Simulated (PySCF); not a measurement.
## Static response to an electric field

Cu(CNMe)(CF3), C3H3CuF3N (singlet state).
Structure used (PBE0-D3(BJ)/def2-SVP), in Å, numbered top down from 1:
```xyz
11
C3H3CuF3N angstrom
Cu     0.0131   -0.0224   -1.2804
C      0.0046   -0.0367    0.5652
N     -0.0009   -0.0346    1.7292
C     -0.0080   -0.0265    3.1358
H     -0.9159    0.4750    3.5000
H      0.8756    0.5104    3.5088
H      0.0085   -1.0587    3.5138
C      0.0261    0.0144   -3.2448
F     -1.0593   -0.5634   -3.8284
F      1.0921   -0.6176   -3.8072
F      0.0623    1.2746   -3.7611
```

Level: wB97X-D/def2-SVPD (PySCF), static field, nuclei fixed, core orbitals frozen in the response. The polarisability tensor in these axes (au):

```
x   55.26  0.00 -0.23
y    0.00 55.28 -0.17
z   -0.23 -0.17 98.74
```

Question: What are the eigenvalues, a third of the trace, and Δα (Δα² = ½Σ(αi − αj)² over the three pairs)?

Answer: Principal values 55.26, 55.28 and 98.75 au; mean 69.76 au = 10.34 Å³ = 11.50 × 10⁻⁴⁰ C²·m²/J; Δα = 43.47 au (62 % of the mean).

Question: What is the dipole moment, and where does it point?

Answer: (-0.07, -0.12, 11.77) D, 11.77 D in size, pointing from the negative to the positive side. Measured along this direction, the outermost atoms are F9, F10 and F11 at the negative end and H7, H5 and H6 at the positive end.

Question: What would n − 1 = 2πNα be for an ideal gas of these molecules at 273.15 K and 1 atm, electronic part alone?

Answer: N = p/kT = 2.6868 × 10¹⁹ cm⁻³, so n − 1 = 2π × N × 10.34 × 10⁻²⁴ cm³ = 1745 × 10⁻⁶ at long wavelengths.

Question: Give the eigenvalues of the traceless quadrupole moment Θ = ½Σq(3rr − r²1), origin at the centre of nuclear charge.

Answer: -9.83, -9.80, 19.64 D·Å. The values depend on the origin, since the dipole doesn't vanish. The electronic extent ⟨r²⟩ about the same centre is 1918 bohr², a root-mean-square distance of 2.53 Å for the 84 electrons.

Question: Sum over states: ᾱ = Σ f/ω², ω in Eh. What share falls to these 15 lowest TDDFT singlets (eV, f)? 4.28, 0.0400; 4.28, 0.0400; 5.23, 0.0000; 5.23, 0.0000; 5.29, 0.0000; 5.37, 0.0004; 5.37, 0.0005; 5.40, 0.0063; 5.40, 0.0064; 5.87, 0.0002; 5.87, 0.0003; 6.00, 0.1185; 6.80, 0.2633; 7.10, 0.1117; 7.10, 0.1119.

Answer: They add up to 13.53 au, 19.4 % of the 69.76 au; the largest single term is 4.22 au, from the state at 6.80 eV. Terms in order: 1.62, 1.62, 0.00, 0.00, 0.00, 0.01, 0.01, 0.16, 0.16, 0.00, 0.01, 2.44, 4.22, 1.64, 1.64 au. Higher excitations give the rest. The strengths listed sum to 0.699.

Question: Estimate the molar refractivity from the static electronic polarisability.

Answer: Lorentz–Lorenz: R = (4π/3)N_A α = 2.5225 cm³/(mol·Å³) × 10.34 Å³ = 26.1 cm³/mol, in the limit of long wavelengths.

Isolated species at its PBE0-D3(BJ)/def2-SVP geometry, gas phase.

wB97X-D is run here without its empirical dispersion term; that term would change no orbital, density or response property at a fixed geometry.

Cost: the TDDFT wB97X-D/def2-SVPD run behind this (11 atoms in its input) took 70 s of wall time on one thread of Arm Neoverse V1, with a peak memory of 0.96 GiB. The host was shared with other jobs.
